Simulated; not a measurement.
The structure below was handed to an optimiser as a first guess. C6H6S (intended: SMILES S1C=CC=CC=C1), flat, all ring bonds of one length.

```xyz
13

S      0.0000    -1.9532     0.0000
C      1.3575    -1.2994     0.0000
C      1.6927     0.1695     0.0000
C      0.7533     1.3474     0.0000
C     -0.7533     1.3474     0.0000
C     -1.6927     0.1695     0.0000
C     -1.3575    -1.2994     0.0000
H      2.2036    -1.9742     0.0000
H      2.7481     0.4103     0.0000
H      1.2231     2.3230     0.0000
H     -1.2231     2.3230     0.0000
H     -2.7481     0.4103     0.0000
H     -2.2036    -1.9742     0.0000
```
Charge 0, spin multiplicity 1.

The numbers are results of PBE0-D3(BJ)/def2-TZVP, restricted, not measurements.

After 7 energy evaluations the energy has fallen by 49.8 kcal/mol and the intended atoms are joined, but the double bonds are not where the SMILES has them: this is a bond-shifted form, with C3=C4 and C5=C6 (atoms numbered as listed) and a short C=S=C unit, and it stays so in the final geometry below. The end point (C2v): first-order saddle, 130i cm⁻¹. The lowest imaginary mode moves mainly H11, H10, H8, H13, H9. The symmetry of the start probably held the run here.
Pushed off the saddle, the structure relaxes by a further 2.43 kcal/mol and now the bonds are those of the previous point (now against before: another conformation, C–C–C–C torsions 12/47° against 0°). The end point (C2): minimum.

Final geometry:
```xyz
13

S      0.0000    -2.0294     0.0000
C      1.3207    -1.1400    -0.3637
C      1.5872     0.2175     0.0873
C      0.7012     1.1988     0.2395
C     -0.7012     1.1988    -0.2395
C     -1.5872     0.2175    -0.0873
C     -1.3207    -1.1400     0.3637
H      2.1326    -1.7621    -0.7193
H      2.6096     0.3869     0.4218
H      1.0336     2.1135     0.7243
H     -1.0336     2.1135    -0.7243
H     -2.6096     0.3869    -0.4218
H     -2.1326    -1.7621     0.7193
```

Another start of this set ends 35.5 kcal/mol lower at this level (same connectivity, but with the intended double bonds of thiepine, so the gap is not merely one between conformers; that end against this one: C–S 1.76 against 1.63 Å; C–C 1.34/1.35/1.44 against 1.33/1.46/1.48 Å; sorted bond angles differing by up to 16°; C–C–S–C torsions 61° against 25°; Cs). Bonds are judged by distance (1.2 times the sum of covalent radii, 1.32 for bridging hydrogen, 1.5 where pieces are held stiffly; atoms across a flat four-ring of two O, N, S or halogen bridges, and doubly bridged s-block atoms, are not joined).
